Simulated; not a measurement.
All-electron atom: Ds in [Rn] 5f14 6d9 7s1 (a chosen configuration; the ground configuration is not known). Method: Dirac Kohn-Sham, SOGGA, spin-unpolarised, spherical densities, point nucleus; open shells fill j = l - 1/2 first; computed with a radial shooting solver on a logarithmic mesh with Libxc functionals.

X-ray form factor f0, the Fourier transform of the density (f0(0) = 110):

| sin(theta)/lambda (1/angstrom) | f0 (electrons) |
|---|---|
| 0.05 | 108.579 |
| 0.1 | 104.830 |
| 0.15 | 99.813 |
| 0.2 | 94.418 |
| 0.25 | 89.133 |
| 0.3 | 84.153 |
| 0.4 | 75.254 |
| 0.5 | 67.673 |
| 0.6 | 61.230 |
| 0.8 | 51.104 |
| 1 | 43.744 |
| 1.25 | 37.094 |
| 1.5 | 32.071 |
| 2 | 24.262 |

The run behind this took 0.22 s on one thread (processor not recorded).
